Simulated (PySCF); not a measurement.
Someone meant to run CAMB3LYP/6-31G, TDA run with PySCF on C3H4BF (SMILES C#CB(C)F), singlet, at a GFN2-xTB geometry.

The PySCF input:
```python
from pyscf import gto, scf, dft, tdscf

mol = gto.M(
    atom='''
B     0.36594927    0.21140101    0.04257672
C    -1.01728626   -0.34815234   -0.23730299
C    -2.11134695   -0.80374769   -0.45012216
H    -3.06739940   -1.20172022   -0.63574942
F     0.68090636    1.39275863   -0.47016090
C     1.44589183   -0.55009878    0.90655898
H     1.83479790    0.09653802    1.69145400
H     2.29946449   -0.81456175    0.28306376
H     1.07168185   -1.46009592    1.36499324
''',
    basis='6-31g',
    verbose=3,
)

mf = dft.RKS(mol)
mf.xc = 'camb3lyp'
mf.max_cycle = 2
mf.kernel()
td = mf.TDA()
td.nstates = 5
td.kernel()
td.analyze()
```

It wrote (shortened):

```
SCF not converged.
SCF energy = -241.185976058593

WARN: Ground state SCF is not converged

Excitation energies (eV)
[4.70400929 4.87620041 5.96346035 7.1586389  7.86159972]

** Singlet excitation energies and oscillator strengths **
Excited State   1:      4.70401 eV    263.57 nm  f=0.0002
Excited State   2:      4.87620 eV    254.26 nm  f=0.0006
Excited State   3:      5.96346 eV    207.91 nm  f=0.0843
Excited State   4:      7.15864 eV    173.20 nm  f=0.0000
Excited State   5:      7.86160 eV    157.71 nm  f=0.0002
```

### Question
Why isn't this the intended calculation, and what should change?

### Answer
The response ran on an unconverged SCF. The run doesn't converge: `WARN: Ground state SCF is not converged`. Mend: converge the SCF first.
```diff
 mf.xc = 'camb3lyp'
-mf.max_cycle = 2
 mf.kernel()
```
The mended run converges to -241.25616 Eh.
